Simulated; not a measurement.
Species: U2+. Configuration: [Rn] 5f3 6d1 (not the ground configuration).

All-electron calculation, scalar-relativistic Kohn-Sham, SOGGA, spin-polarised, spherical densities, finite nucleus; open shells are filled with parallel spins first (spin-orbit coupling, left out, can overturn this in heavy ions); Fermi nuclear charge, rms radius 5.8571 fm. Program: a radial shooting solver on a logarithmic mesh with Libxc functionals.

Energy parts (eV):
total: -760646.37
kinetic: 893191.03
electron-nucleus: -1923301.87
Hartree: 282087.62
exchange-correlation: -12623.15

Orbitals (lengths in bohr, moments of r in powers of bohr; <r^-3> diverges for s and p1/2):
\begin{tabular}{lrrr}
orbital & occ. & eigenvalue (eV) & <r^-3> \\ \hline
1s down & 1 & -115895.0 & - \\
1s up & 1 & -115895.0 & - \\
2s up & 1 & -21683.28 & - \\
2s down & 1 & -21683.25 & - \\
2p up & 3 & -18033.67 & 47470 \\
2p down & 3 & -18033.66 & 47470 \\
3s up & 1 & -5484.620 & - \\
3s down & 1 & -5484.359 & - \\
3p up & 3 & -4470.806 & 11510 \\
3p down & 3 & -4470.536 & 11510 \\
3d up & 5 & -3587.183 & 1280 \\
3d down & 5 & -3586.966 & 1280 \\
4s up & 1 & -1406.822 & - \\
4s down & 1 & -1406.632 & - \\
4p up & 3 & -1075.380 & 3027 \\
4p down & 3 & -1075.215 & 3026 \\
4d up & 5 & -740.6370 & 306.7 \\
4d down & 5 & -740.4561 & 306.6 \\
4f up & 7 & -385.7621 & 68.44 \\
4f down & 7 & -385.4919 & 68.45 \\
5s up & 1 & -322.9701 & - \\
5s down & 1 & -322.0482 & - \\
5p up & 3 & -220.5640 & 713.9 \\
5p down & 3 & -219.3471 & 717.6 \\
5d up & 5 & -112.5238 & 58.68 \\
5d down & 5 & -110.9737 & 59.13 \\
6s up & 1 & -61.5932 & - \\
6s down & 1 & -59.6852 & - \\
6p up & 3 & -36.9488 & 116.2 \\
6p down & 3 & -35.1678 & 115.0 \\
5f up & 3 & -17.0182 & 5.533 \\
5f down & 0 & -15.1740 & 5.537 \\
6d up & 1 & -14.6400 & 5.223 \\
6d down & 0 & -13.1825 & 4.966 \\
\end{tabular}

The highest occupied level is 6d up at -14.640 eV. The configuration is held as typed, so some empty levels lie below it. The spin density at the nucleus is -20.45 e/bohr^3 (1s 0.01, 2s -1.14, 3s -5.41, 4s 5.15, 5s -25.62, 6s 6.56). The density falls to 0.001 e/bohr^3 at r = 4.03 bohr. Summed over all electrons, <r^2> = 61.57 bohr^2, which gives a Langevin (diamagnetic) susceptibility term of -48.8 x 10^-6 cm^3/mol. The electron density at the nucleus is 6.755e+06 e/bohr^3 (large components only). Spin moment in Bohr magnetons: 4.

The calculation behind this took 0.38 s (wall time) on one thread of Intel Xeon Platinum 8375C. The host was shared with other jobs, which can slow a run.
